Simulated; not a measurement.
Cost and result for the atomization energy of `C=C[SiH](Cl)S[SiH2]Cl` (13 atoms, 12 bonds).

Z-matrix (Å, degrees):
```
Si
C 1 1.846
S 1 2.138 2 111.5
Cl 1 2.051 2 109.5 3 123.2
H 1 1.479 2 112.9 3 -117.1
C 2 1.329 1 124.2 3 -115.6
H 2 1.089 1 116.9 3 63.5
Si 3 2.125 1 101.3 2 35.7
H 6 1.086 2 121.8 1 179.4
H 6 1.085 2 121.6 1 -0.5
Cl 8 2.051 3 112.9 1 60.5
H 8 1.477 3 111.8 1 -60.5
H 8 1.479 3 105.1 1 178.4
```

Total charge 0; spin multiplicity 1. All single points use the PBE0-D4/def2-TZVP geometry. It is one conformer, not always the lowest. Program: an electronic-structure code. All runs use 2 threads of an AMD EPYC 7R13 on a shared host and a share of an NVIDIA H100 80 GB. Times are those of one run each, without the atoms' runs, and a repeat can differ threefold. Electronic energies, without spin–orbit coupling; frozen cores. CCSD(T)/CBS adds CCSD(T) − MP2 in def2-TZVPP to the MP2 limit, and its time is that of the two runs behind it. T1 = 0.011. B3LYP takes the VWN-RPA correlation (the form of Gaussian; ORCA's B3LYP/G).

CCSD(T)/CBS is a level of theory with its own doubt, some kJ/mol a heavy atom from the limit and from the frozen cores, so smaller differences don't rank the functionals.

| level | functions | wall time | atomization (kJ/mol) | difference from CCSD(T)/CBS | per bond |
| --- | --- | --- | --- | --- | --- |
| B3LYP-D4/def2-TZVPP (with forces) | 356 | 3.1 s | 4649.6 | -30.4 | -2.5 |
| B2PLYP/def2-TZVPP | 356 | 3.2 s | 4590.0 | -90.0 | -7.5 |
| PBE-D4/def2-TZVPP (with forces) | 356 | 3.2 s | 4737.1 | 57.1 | 4.8 |
| r2SCAN-D4/def2-TZVPP (with forces) | 356 | 3.2 s | 4701.3 | 21.3 | 1.8 |
| ωB97X-V/def2-TZVPP | 356 | 3.2 s | 4702.1 | 22.1 | 1.8 |
| PBE0-D4/def2-TZVPP | 356 | 3.3 s | 4688.5 | 8.5 | 0.7 |
| ωB97M-V/def2-TZVPP (with forces) | 356 | 4.9 s | 4702.1 | 22.1 | 1.8 |
| MP2/def2-QZVPP | 644 | 6.5 s | 4714.9 | 34.9 | 2.9 |
| CCSD(T)/def2-TZVPP | 356 | 9 s | 4537.2 | -142.8 | -11.9 |
| CCSD(T)/CBS(def2) | – | 16 s | 4680.0 | 0.0 | 0.0 |

In def2-TZVPP, CCSD(T) changes the Hartree–Fock value by +1054.0 kJ/mol (the triples alone add +79.7 kJ/mol) and MP2 changes it by +1147.6 kJ/mol; breaking electron pairs costs correlation energy, which Hartree–Fock lacks. From PBE to PBE0 (25 % exact exchange), in def2-TZVPP and without D4, the atomization energy moves by −42.0 kJ/mol: exact exchange takes away binding that semilocal exchange gives to molecules. The D4 term adds +85.1 kJ/mol with B3LYP and +45.9 kJ/mol with PBE0; it sums over pairs of atoms, weighted by their polarisabilities, and B3LYP, whose exchange is more repulsive, gets the larger term.
